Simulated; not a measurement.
`[CH3][Ti]([F])([F])[F]` + `CC1=CC(C(F)(F)F)=[O+][Ti-]([OH])([Cl])([Cl])[O]1` → `CC1=CC(C(F)(F)F)=[O+][Ti-]([F])([F])([F])[O]1` + `[CH3][Ti]([OH])([Cl])[Cl]`  (redistribution)

Calculated with an electronic-structure code (gas phase, PBE0-D4/def2-TZVP geometries, no zero-point term in ΔE). CCSD(T)/CBS adds triple-zeta CCSD(T) − MP2 to the extrapolated MP2 energy (def2 sets, frozen cores). DFT in def2-TZVPP. For Ti outer-core shells are correlated without core-valence functions, which leaves a few kJ/mol of doubt a bond. Scalar relativity is left out up to krypton. Each species was taken in one conformer, which may not be the lowest.

CCSD(T)/CBS gives -10.9 kJ/mol.

Task: Another level gave -9.6 kJ/mol. Which?
A. B97M-V/def2-TZVPP
B. HF/def2-TZVPP
C. PBE-D4/def2-TZVPP
D. BHLYP-D4/def2-TZVPP

Result: A. B97M-V -9.6, PBE-D4 -5.3, BHLYP-D4 -14.3, HF/def2-TZVPP -26.5 kJ/mol.

Largest T1 diagnostic among the species: 0.022, so the coupled-cluster value is less sure than usual.

The D4 term adds +4.3 kJ/mol with B3LYP and +2.8 kJ/mol with PBE0; it sums over pairs of atoms, weighted by their polarisabilities, and B3LYP, whose exchange is more repulsive, gets the larger term. From PBE to PBE0 (25 % exact exchange), in def2-TZVPP and without D4, ΔE moves by −3.9 kJ/mol. Leaving LDA and LC-ωPBE aside and taking each functional with its dispersion term where it has one, the values, not all of them listed here, spread over 12.0 kJ/mol, from BHLYP-D4 to revPBE-D4.

B3LYP here is the variant with VWN-RPA as its local correlation; programs differ in this.

CCSD(T)/CBS has its own doubt, a few kJ/mol and more with outer-core shells, so smaller differences from it don't rank the levels.

Wall times of runs on species here (8 to 19 atoms): revPBE-D4/def2-TZVPP single point (4 runs), 1.4 to 2.3 s each on 4 to 11 threads, plus one NVIDIA H100 GPU for 2 of the runs; CCSD(T)/def2-TZVPP single point (4 runs), 87 s to 3.2 min each on 4 to 11 threads, plus one NVIDIA H100 GPU for 2 of the runs. They ran on AMD EPYC 7R13 or Intel Xeon Platinum 8488C. The hosts were shared with other jobs. The program was a development build.
